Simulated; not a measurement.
System: C₂H₇AlO (charge 0, singlet). 
Geometry from a B3LYP-D3(BJ)/def2-TZVP optimisation:
SMILES: [CH3][Al]([CH3])[OH]
```xyz
11

C      1.7789    -0.7420     0.1083
Al    -0.0081     0.0485    -0.0045
C     -1.6499    -1.0012     0.0396
O     -0.2085     1.7391    -0.1494
H      1.9033    -1.2902     1.0475
H      2.5830    -0.0054     0.0479
H      1.9354    -1.4693    -0.6945
H     -2.5387    -0.3714    -0.0275
H     -1.6839    -1.7191    -0.7856
H     -1.7218    -1.5872     0.9610
H      0.5212     2.3589    -0.1823
```
Charge 0, spin multiplicity 1.

Wanted: vertical ionisation energy (to the doublet state of charge +1; each state is the SCF solution reached for its spin), in eV. Valence correlation only, unless marked. UHF or UKS for open shells. No spin-orbit coupling. Non-relativistic. CBS(X,Y): correlation extrapolated as X^-3; Hartree-Fock from the larger set. The bracket is a focal-point correction in the basis named.

```tsv
level	program	vertical ionisation energy (eV)
PBE/def2-TZVPD	unnamed code	[?]
BHLYP/def2-TZVPD	unnamed code	9.84
CAM-B3LYP/def2-TZVPD	unnamed code	[?]
wB97M-V/def2-TZVPD	unnamed code	[?]
B2PLYP/def2-TZVPD	unnamed code	9.82
SCS-MP2/aug-cc-pV(D+d)Z	unnamed code	10.11
SCS-MP2/aug-cc-pV(T+d)Z	unnamed code	10.24
RI-MP2/CBS(aug-cc-pV(T+d)Z,aug-cc-pV(Q+d)Z)+[CCSD(T)-MP2]/aug-cc-pV(T+d)Z	unnamed code	[?]
```

**Question.** What belongs in the gaps?

**Answer.** 
- PBE/def2-TZVPD, vertical ionisation energy (eV): 9.39
- CAM-B3LYP/def2-TZVPD, vertical ionisation energy (eV): 9.91
- wB97M-V/def2-TZVPD, vertical ionisation energy (eV): 9.95
- RI-MP2/CBS(aug-cc-pV(T+d)Z,aug-cc-pV(Q+d)Z)+[CCSD(T)-MP2]/aug-cc-pV(T+d)Z, vertical ionisation energy (eV): 10.16
